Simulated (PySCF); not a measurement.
C$_{2}$H$_{3}$S (SMILES [CH-]1CS1), charge -1, singlet, geometry from GFN2-xTB (in this run its highest filled SCF level lies above zero, so its values depend strongly on the basis, on diffuse functions most of all). Base run: B3LYP/6-31G*, TDA (PySCF).

The PySCF input:
```python
from pyscf import gto, scf, dft, tdscf

mol = gto.M(
    atom='''
C    -0.08006124   -0.81117984   -0.86736060
S    -0.01910505   -0.02765062    0.83476936
C    -0.01840078    0.66796604   -0.83271756
H     0.96693948   -1.19518896   -1.04221518
H     0.86871850    1.27326695   -1.08423864
H    -0.93920506    1.22361479   -1.02938693
''',
    basis='6-31g*',
    charge=-1,
    verbose=3,
)

mf = dft.RKS(mol)
mf.xc = 'b3lyp'
mf.kernel()
td = mf.TDA()
td.nstates = 5
td.kernel()
td.analyze()
```

Each row names what was changed in the base input (with any setting that the change needs).

| change | first excitation (eV) | oscillator strength of the first | second (eV) | core-seconds (rough) |
|---|---|---|---|---|
| base | 3.75 | 0.026 | 4.65 | 20 |
| nstates = 10 | 3.75 | 0.026 | 4.65 | 30 |
| functional = blyp | 3.37 | 0.021 | 4.32 | 10 |
| functional = hf | 4.76 | 0.040 | 6.06 | 5 |
| basis = aug-cc-pVDZ | 1.69 | 0.013 | 2.00 | 70 |
| states = triplets | 2.93 | - | 4.03 | 20 |
| nstates = 2 | 3.75 | 0.026 | 4.65 | 10 |
| guess vectors = 13 for 5 states | 3.75 | 0.026 | 4.65 | 20 |
| functional = wb97x | 4.07 | 0.029 | 5.15 | 30 |
| functional = m062x | 3.88 | 0.028 | 4.88 | 40 |
| functional = pbe0 | 3.85 | 0.028 | 4.79 | 20 |

An iterative solver can miss low states, so a row lists the states that it found.
